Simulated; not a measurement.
The numbers below are computed, except where a source is named.
All-electron atom: Lv II in [Rn] 5f14 6d10 7s1 7p(1/2: 2, 3/2: 2) (not the ground configuration).

Level of theory: Dirac Kohn-Sham, BLYP, spin-unpolarised, spherical densities, finite nucleus; Fermi nuclear charge, rms radius 6.12 fm (estimated from 0.836 A^(1/3) + 0.57 fm) (a radial shooting solver on a logarithmic mesh with Libxc functionals).

Energy parts (hartree):
part                        energy
total                  -52240.4710
kinetic                 77915.8839
electron-nucleus      -147702.8074
Hartree                 18305.0460
exchange-correlation     -758.5935

Orbitals (lengths in bohr, moments of r in powers of bohr):
orbital  occ.  eigenvalue (hartree)   <1/r>      <r^2>
1s1/2       2             -7754.244   204.4  0.0001238
2s1/2       2             -1604.557   55.60   0.001743
2p1/2       2             -1570.551   57.03   0.001095
2p3/2       4             -1081.008   30.00   0.002242
3s1/2       2             -434.0186   19.23    0.01164
3p1/2       2             -415.9277   19.46    0.01005
3p3/2       4             -296.8161   12.29    0.01603
3d3/2       4             -267.0700   12.19    0.01168
3d5/2       6             -247.7185   11.21    0.01317
4s1/2       2             -126.6657   8.117    0.05236
4p1/2       2             -117.4653   8.098    0.05034
4p3/2       4             -83.12321   5.671    0.07411
4d3/2       4             -68.53208   5.504    0.06986
4d5/2       6             -63.22185   5.154    0.07646
4f5/2       6             -44.12845   4.946    0.06463
4f7/2       8             -42.54770   4.816    0.06749
5s1/2       2             -34.48142   3.753     0.1999
5p1/2       2             -30.23741   3.669     0.2052
5p3/2       4             -20.13976   2.730     0.2973
5d3/2       4             -13.88741   2.532     0.3298
5d5/2       6             -12.49770   2.387     0.3608
6s1/2       2              -7.24687   1.701     0.7939
6p1/2       2              -5.62434   1.598     0.8853
5f5/2       6              -5.03388   2.045     0.4655
5f7/2       8              -4.72034   1.991     0.4874
6p3/2       4              -3.31674   1.198      1.369
6d3/2       4              -1.38614  0.9641      2.079
6d5/2       6              -1.17873  0.8974      2.369
7s1/2       1              -1.06917  0.6750      4.213
7p1/2       2              -0.66974  0.5735      5.752
7p3/2       2              -0.39769  0.4128      10.37

The highest occupied level is 7p3/2 at -10.822 eV. The electron density at the nucleus is 5.053e+07 e/bohr^3. Summed over all electrons, <r^2> = 82.41 bohr^2, which gives a Langevin (diamagnetic) susceptibility term of -65.3 x 10^-6 cm^3/mol. The density falls to 0.001 e/bohr^3 at r = 4.55 bohr.

Time and hardware: the calculation behind this took 0.19 s of wall time on one thread (processor not recorded).
